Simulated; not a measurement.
Valence configurations of Hs3+ (all share [Rn]). Method: Dirac Kohn-Sham, PBE, spin-unpolarised, spherical densities, finite nucleus; open shells fill j = l - 1/2 first; Fermi nuclear charge, rms radius 5.97 fm (estimated from 0.836 A^(1/3) + 0.57 fm); computed with a radial shooting solver on a logarithmic mesh with Libxc functionals. Energies are relative to 5f14 6d4 7s1; eigenvalues in eV.

valence               E (eV)  e(5f5/2)  e(5f7/2)  e(6d3/2)  e(6d5/2)  e(7p1/2)
5f14 6d4 7s1           0.000   -75.586   -71.089   -34.886         -         -
5f13.5 6d4.5 7s1      19.929   -78.868   -74.304   -35.819   -33.249         -
5f13.5 6d4.5 7p1      27.728   -79.887   -75.322   -36.628   -34.026   -26.183
5f14 6d3 7s2           2.196   -78.207   -73.702   -36.591         -         -
5f14 6d2 7s1 7p2      21.286   -82.893   -78.377   -39.861         -   -28.104
5f13 6d4 7s2          41.503   -84.395   -79.760   -38.245         -         -
5f14 6d3 7p2          18.045   -80.232   -75.724   -38.168         -   -27.249
5f13.5 6d4 7s1 7p0.5  23.831   -80.472   -75.905   -36.960         -   -26.307
5f14 6d2 7s2 7p1      13.115   -81.899   -77.384   -39.096         -   -27.616
5f13 6d5 7s1          41.058   -82.155   -77.526   -36.738   -34.060         -

NIST lists [Rn] 5f14 6d4 7s1 as the ground configuration; this level of theory agrees among the configurations tried. The energies are those of spherical spin-averaged densities, not of single terms.

Timing: 10 timed runs behind this took 0.19 to 0.2 s of wall time each (median 0.2 s), on one thread of Arm Neoverse V2. The hosts were shared with other jobs.
